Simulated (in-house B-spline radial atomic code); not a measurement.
**Response and correlation of Po⁷⁰⁺**

Closed shell [Ne] 3s2 (3p1/2)2. Computed with an all-electron radial atomic-structure program (B-spline basis): Dirac-Hartree-Fock, relativistic RPA (time-dependent Dirac-Hartree-Fock) for the response and second-order many-body perturbation theory for correlation, no-pair Dirac-Coulomb Hamiltonian, finite nucleus.

The shells are closed in jj coupling only; the real ground state mixes other jj configurations.

| multipole (bohr³, bohr⁵, bohr⁷) | uncoupled | coupled RPA |
| --- | --- | --- |
| dipole | 0.0010527 | 0.0010667 |
| quadrupole | 2.1791e-05 | 2.4044e-05 |
| octupole | 3.9536e-07 | ? |

(1) What is the coupled octupole polarisability?

(2) Which subshells carry the dipole polarisability?

(3) What does the dipole shielding factor come to?

Dipole polarisability at imaginary frequency:

```tsv
u (Eh)	α(iu) (bohr³)
0	0.001067
29.9	0.0006538
89.7	0.0002026
179	8.885e-05
299	4.861e-05
598	1.978e-05
1200	6.669e-06
2990	1.288e-06
```

(4) What dispersion coefficients follow for two such ions (the dispersion part alone)?

Second-order correlation energy by the highest angular momentum of the excited pair (hartree): s -0.02942, p -0.2344, d -0.375, f -0.08391, g -0.02832, h -0.01053, i -0.004777, k -0.002471.

(5) What is the second-order correlation energy at the partial-wave limit?

Results:

(1) 4.1405e-07 atomic units, +5 % against the uncoupled value.

(2) 3s1/2 58.0 %, 3p1/2 40.4 %, 2p3/2 1.1 %.

(3) The dipole shielding factor is 0.167, against the exact N/Z = 14/84 = 0.167 of the non-relativistic theorem.

(4) C6 = (3/π)∫α(iu)²du = 3.441e-05 hartree·bohr⁶ and C8 = 4.299e-06 hartree·bohr⁸.

(5) The listed waves sum to -0.76883 hartree; extrapolating the increments as (l + 1/2)⁻⁴ gives -0.77388 hartree, -1.5 eV per electron.

Timing: the run behind this took 1.2 s of wall time on one thread (processor not recorded).
